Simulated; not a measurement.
A set of 12 reactions (ligand exchange), with CCSD(T)/CBS values in kJ/mol:

```
                                                                          reaction      ΔE
                   `O[SiH]([SiH3])N[SiH3]` + `BO` → `BO[SiH](O)[SiH3]` + `N[SiH3]`   -26.5
`O[Si@@H](F)N[Si@@H](O)F` + `C[NH][GeH3]` → `C[N]([GeH3])[SiH](O)F` + `N[SiH](O)F`    -3.1
                      `C[SiH2][N](C)[AlH2]` + `CBN` → `CBN[SiH2]C` + `C[NH][AlH2]`    10.1
                                      `OB(F)Br` + `[SiH3]S` → `OB(F)S[SiH3]` + HBr    10.3
                `[BH2][AlH][O]C` + `C=C([SiH3])S` → `BSC(=C)[SiH3]` + `C[O][AlH2]`  -142.0
      `O[SiH]([SiH3])N[SiH3]` + `CC(=N)Cl` → `C/C(Cl)=N\[SiH3]` + `O[SiH2]N[SiH3]`   -38.7
                       `[CH3][SnH]([OH])[F]` + CH₃SH → `C[S][SnH]([CH3])[F]` + H₂O   -38.6
            `[CH3][AlH][GeH2][CH3]` + `C#CO` → `C#C[O][GeH2][CH3]` + `[CH3][AlH2]`   -26.3
                     `COB(F)[SiH2]F` + `CN[SiH2]O` → `CN([SiH2]O)[SiH2]F` + `COBF`  -113.1
                           `B[CH2][GeH2][SeH]` + `BS` → `BSB` + `[CH3][GeH2][SeH]`   -47.4
               `BC/N=C/[SeH]` + `N[SiH2][SiH3]` → `BN[SiH2][SiH3]` + `C/N=C/[SeH]`  -140.1
                                               `BB1BO1` + `OCS` → `BSCO` + `B1BO1`  -112.3
```

Gas-phase electronic energies from the program, PBE0-D4/def2-TZVP geometries. CBS: MP2 limit from def2 TZ/QZ plus the TZ coupled-cluster correction, frozen cores. This one scheme is used for every species. Double bonds are as drawn, so ΔE can hold a change between cis and trans. Functionals use def2-TZVPP. B3LYP here is the variant with VWN-RPA as its local correlation; programs differ in this. def2 core potentials past Kr. For Br, Ge, Se, Sn outer-core shells are correlated without core-valence functions, which leaves a few kJ/mol of doubt a bond. Scalar relativity is left out up to krypton. Each species was taken in one conformer, which may not be the lowest.

Q: Give the mean, mean absolute and largest difference (level minus CCSD(T)/CBS, kJ/mol) for: PBE-D4, PBE0-D4, B3LYP-D4, ωB97X-V, ωB97M-V, B2PLYP, r2SCAN, B3LYP, HF/def2-TZVPP, SCS-MP2/def2-TZVPP, MP2/def2-QZVPP, SCS-MP2/def2-QZVPP, MP2/CBS(def2), CCSD/CBS(def2). (An estimate is asked.)

A: Computed: 
| level | mean | mean absolute | largest |
| --- | --- | --- | --- |
| PBE-D4 | 5.5 | 6.4 | 20.7 |
| PBE0-D4 | 3.8 | 4.7 | 13.3 |
| B3LYP-D4 | 0.6 | 2.6 | 6.8 |
| ωB97X-V | 1.7 | 3.5 | 8.7 |
| ωB97M-V | 0.2 | 1.8 | 5.1 |
| B2PLYP | -0.7 | 3.8 | 10.1 |
| r2SCAN | 1.9 | 2.8 | 8.7 |
| B3LYP | 2.1 | 5.8 | 13.0 |
| HF/def2-TZVPP | -1.9 | 11.3 | -21.7 |
| SCS-MP2/def2-TZVPP | -3.1 | 4.6 | -14.0 |
| MP2/def2-QZVPP | -4.4 | 4.9 | -11.3 |
| SCS-MP2/def2-QZVPP | -3.4 | 4.4 | -13.1 |
| MP2/CBS(def2) | -4.4 | 4.8 | -11.1 |
| CCSD/CBS(def2) | 0.6 | 1.9 | 5.1 |

The largest T1 diagnostic in the set is 0.017, for `BB1BO1` (customary mark 0.02).

CCSD(T)/CBS is a level of theory with its own doubt, and the functionals carry their triple-zeta basis error, so these figures describe this set and don't rank the functionals.

Wall times of runs on species here (2 to 15 atoms): PBE-D4/def2-TZVPP single point (47 runs), 0.25 to 11 s each on 2 to 4 threads, plus one NVIDIA H100 GPU for 5 of the runs; B3LYP-D4/def2-TZVPP single point (47 runs), 0.25 to 11 s each on 2 to 4 threads, plus one NVIDIA H100 GPU for 5 of the runs; wB97X-V/def2-TZVPP single point (47 runs), 0.5 to 15 s each on 2 to 4 threads, plus one NVIDIA H100 GPU for 5 of the runs; MP2/def2-QZVPP single point (36 runs), 4.7 to 39 s each on 2 to 4 threads, plus one NVIDIA H100 GPU for 5 of the runs; PBE0-D4/def2-TZVP relaxation (47 runs), 0.8 s to 1.8 min each on 2 to 4 threads, plus one NVIDIA H100 GPU for 5 of the runs; PBE0-D4/def2-TZVP vibrational analysis (33 runs), 0.8 s to 3.6 min each on 2 to 4 threads, plus one NVIDIA H100 GPU for 2 of the runs. They ran on various AMD EPYC, Arm Neoverse and Intel Xeon processors (where recorded). Some hosts and some GPUs were shared with other jobs. The program was a development build.
